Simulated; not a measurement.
Program: an electronic-structure code. Geometries: PBE0-D4/def2-TZVP. ΔE: electronic, gas phase. CBS: MP2 limit from def2 TZ/QZ plus the TZ coupled-cluster correction, frozen cores. Functionals use def2-TZVPP. For Ga outer-core shells are correlated without core-valence functions, which leaves a few kJ/mol of doubt a bond. Scalar relativity is left out up to krypton. Each species was taken in one conformer, which may not be the lowest.

Reaction (isomerisation): `C[N]([SiH3])[GaH2]` → `CN[SiH2][GaH2]`

`C[N]([SiH3])[GaH2]`:

```xyz
12

C     0.826    0.254   -1.196
N     0.052    0.121    0.033
Si   -0.880   -1.323    0.194
Ga    0.100    1.443    1.307
H     0.181    0.244   -2.083
H     1.551   -0.561   -1.308
H     1.385    1.193   -1.209
H    -1.590   -1.283    1.497
H    -0.013   -2.535    0.133
H    -1.874   -1.449   -0.912
H     1.014    2.660    0.948
H    -0.752    1.237    2.596
```

`CN[SiH2][GaH2]`:

Cartesian coordinates in Å:
```
C 0.733 -1.823 0.803
N -0.021 -0.605 0.595
Si 0.244 0.450 -0.742
Ga -1.345 2.258 -0.641
H 0.173 -2.527 1.425
H 1.713 -1.660 1.271
H 0.907 -2.312 -0.159
H -0.370 -0.196 1.447
H 1.634 1.017 -0.819
H 0.099 -0.354 -1.993
H -1.618 3.201 -1.871
H -2.148 2.551 0.685
```

```csv
level,ΔE (kJ/mol)
LDA (SPW92),46.2
revPBE,32.1
LC-ωPBE,43.2
CCSD(T)/def2-SVP,68.7
```

What does CCSD(T)/CBS give? (Estimate.)

Computed: +57.2 kJ/mol. The listed levels differ from it by -11.0, -25.1, -14.0, 11.5 kJ/mol.

Largest T1 diagnostic among the species: 0.014.

From BLYP to BHLYP (50 % exact exchange), in def2-TZVPP and without D4, ΔE moves by +3.9 kJ/mol. In def2-TZVPP, CCSD(T) changes the Hartree–Fock value by +9.9 kJ/mol (the triples alone add +2.9 kJ/mol) and MP2 changes it by +18.0 kJ/mol.

CCSD(T)/CBS has its own doubt, a few kJ/mol and more with outer-core shells, so smaller differences from it don't rank the levels.

Wall-clock times of runs on species here (12 atoms): LC-wPBE/def2-TZVPP single point (2 runs), 3.5 to 4.5 s each on 2 to 4 threads; CCSD(T)/def2-SVP single point (2 runs), 8 to 12 s each on 2 to 4 threads; PBE0-D4/def2-TZVP relaxation (2 runs), 24 to 30 s each on 2 to 4 threads, plus one NVIDIA H100 GPU for one of the runs; PBE0-D4/def2-TZVP vibrational analysis (2 runs), 1.7 to 2.7 min each on 2 to 4 threads, plus one NVIDIA H100 GPU for one of the runs. They ran on AMD EPYC 7R13 or Arm Neoverse V2. The hosts and some GPUs were shared, and the program was a development build.
